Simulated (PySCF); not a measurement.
Geometry:
```tsv
atom	x (Å)	y (Å)	z (Å)
C1	-2.601	-0.548	-0.171
C2	-1.183	-0.540	-0.655
C3	-0.233	0.301	-0.214
C4	-0.537	1.343	0.832
C5	1.179	0.235	-0.721
Si6	2.329	-0.668	0.485
H7	-3.080	0.440	-0.281
H8	-2.669	-0.809	0.900
H9	-3.213	-1.274	-0.723
H10	-0.906	-1.274	-1.421
H11	-1.177	2.141	0.418
H12	0.376	1.820	1.214
H13	-1.078	0.917	1.692
H14	1.586	1.247	-0.891
H15	1.231	-0.299	-1.684
H16	3.737	-0.660	-0.024
H17	2.313	-0.009	1.828
H18	1.882	-2.085	0.646
```

[PySCF 2.14: shielding tensors at KT3/pcSseg-1 (GIAO); geometry from PBE0-D3(BJ)/def2-SVP; one computed conformer; no solvent model; fast rotation and ring inversion assumed for equivalent nuclei; no relativistic terms]

Chemical shifts δ = σref − σ; $^{13}$C, $^{1}$H, $^{29}$Si vs TMS, all at this level.

| atoms | nucleus | count | δ (ppm) |
| --- | --- | --- | --- |
| C3 | $^{13}$C | 1 | ? |
| C2 | $^{13}$C | 1 | 116.5 |
| H10 | $^{1}$H | 1 | 5.41 |
| Si6 | $^{29}$Si | 1 | -65.1 |
| H11/H12/H13 | $^{1}$H | 3 | 1.64 |
| C1 | $^{13}$C | 1 | ? |
| H16/H17/H18 | $^{1}$H | 3 | ? |
| C4 | $^{13}$C | 1 | 18.8 |
| H14/H15 | $^{1}$H | 2 | 1.73 |
| H7/H8/H9 | $^{1}$H | 3 | 1.60 |
| C5 | $^{13}$C | 1 | 24.5 |

Task: Complete the table.

Result: 
- C3: 131.7 ppm, fully substituted alkene carbon; an sp2 carbon of a C=C bond
- C1: 15.9 ppm, allylic methyl carbon; saturated and bonded to C and H only
- H16/H17/H18: 3.71 ppm, hydrogen on a silicon bonded to C

Shifts are as computed, not scaled to solution data. Of 1211 compounds with measured shifts, 218 miss one by over three times the rms of a fit or turn the order of signals round; such compounds aren't used in these exercises.

Time and hardware: the KT3/pcSseg-1 NMR shielding run behind this (18 atoms in its input) took 72 s (wall time) on one thread of Intel Xeon at 2.5 GHz, with a peak memory of 0.67 GiB. The host was shared with other jobs, which can slow a run.
